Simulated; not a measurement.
Values are calculated unless marked as measured or tabulated.
Bk3.5+, configuration [Xe] 4f14 5d10 5f(up 4.5, down 4.5) 6p6 6s(up 0.5, down 0) (fractional occupations, a model configuration). Code: a radial shooting solver on a logarithmic mesh with Libxc functionals. Model: scalar-relativistic Kohn-Sham, PBEsol, spin-polarised, spherical densities, finite nucleus; Fermi nuclear charge, rms radius 5.82 fm (estimated from 0.836 A^(1/3) + 0.57 fm).

Normalised radial functions P(r) = r R(r), r in bohr:

```
   r/bohr * 5d up (the largest magnitude, 1.31, reaches the edge; | marks zero)
 0.001234                             *
 0.001436                             *
 0.001659                             *
 0.001916                             *
 0.002213                             *
 0.002576                             *
 0.002975                             *
 0.003436                             *
 0.003968                             *
 0.004619                             *
 0.005335                             *
 0.006161                             *
 0.007115                             *
 0.008283                             *
 0.009566                             *
  0.01105                             *
  0.01276                             |*
  0.01473                             |*
  0.01715                             |*
  0.01981                             |*
  0.02288                             | *
  0.02642                             |  *
  0.03076                             |   *
  0.03552                             |    *
  0.04103                             |     *
  0.04738                             |      *
  0.05516                             |        *
   0.0637                             |         *
  0.07357                             |          *
  0.08496                             |          *
  0.09891                             |         *
   0.1142                             |      *
   0.1319                             |  *
   0.1524                           * |
   0.1774                      *      |
   0.2048                 *           |
   0.2366              *              |
   0.2732              *              |
   0.3155                  *          |
   0.3673                         *   |
   0.4242                             |    *
   0.4899                             |              *
   0.5658                             |                     *
   0.6587                             |                          *
   0.7607                             |                          *
   0.8785                             |                       *
    1.015                             |                  *
    1.181                             |            *
    1.364                             |        *
    1.575                             |    *
    1.819                             | *
    2.118                             |*
    2.446                             *
    2.825                             *
    3.262                             *
    3.798                             *
    4.386                             *
    5.065                             *
```

5d up: eigenvalue -157.38 eV, 2 radial nodes at r = 0.145, 0.392 bohr, <r> = 0.789 bohr, 90 % of the charge inside 1.15 bohr.

The calculation behind this took 0.43 s on one thread (processor not recorded).
